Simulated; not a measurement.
`[SiH3]C#[C][GeH3]` + `O[SiH](S)Cl` → `[SiH3]O[SiH](S)Cl` + `C#[C][GeH3]`  (ligand exchange at the Si–C bond)

Isolated molecules relaxed with PBE0-D4/def2-TZVP; ΔE leaves out vibrations. CBS: MP2 limit from def2 TZ/QZ plus the TZ coupled-cluster correction, frozen cores. DFT in def2-TZVPP. B3LYP here is the variant with VWN-RPA as its local correlation; programs differ in this. For Ge outer-core shells are correlated without core-valence functions, which leaves a few kJ/mol of doubt a bond. Scalar relativity is left out up to krypton. Each species was taken in one conformer, which may not be the lowest.

Problem. Is it downhill or uphill in electronic energy at CCSD(T)/CBS, and by how much? (Estimate.)

Solution. The calculation gave: Downhill: ΔE = -15.6 kcal/mol.

Problem. What do these levels give: PBE0-D4, B2PLYP, B3LYP, CCSD(T)/def2-TZVPP, HF/def2-QZVPP, MP2/CBS(def2)? (An estimate is asked.)

Solution. Computed: PBE0-D4 -13.5, B2PLYP -15.3, B3LYP -14.7, CCSD(T)/def2-TZVPP -15.5, HF/def2-QZVPP -19.4, MP2/CBS(def2) -15.5 kcal/mol.

Largest T1 diagnostic among the species: 0.013.

From PBE to PBE0 (25 % exact exchange), in def2-TZVPP and without D4, ΔE moves by −1.6 kcal/mol. The D4 term adds −1.3 kcal/mol with B3LYP and −0.8 kcal/mol with PBE0; it sums over pairs of atoms, weighted by their polarisabilities, and B3LYP, whose exchange is more repulsive, gets the larger term. In def2-TZVPP, CCSD(T) changes the Hartree–Fock value by +3.3 kcal/mol (the triples alone add +0.7 kcal/mol) and MP2 changes it by +3.5 kcal/mol.

Wall-clock times of runs on species here (7 to 10 atoms): PBE0-D4/def2-TZVPP single point (4 runs), 0.9 to 5.5 s each; MP2/def2-QZVPP single point (4 runs), 6 to 27 s each; CCSD(T)/def2-TZVPP single point (4 runs), 23 s to 3.5 min each; PBE0-D4/def2-TZVP vibrational analysis (3 runs), 43 s to 1.8 min each. They ran on 2 to 4 threads of AMD EPYC 9R45 or Arm Neoverse V1 (where recorded). Some hosts were shared, so the times are rough. The program was a development build.
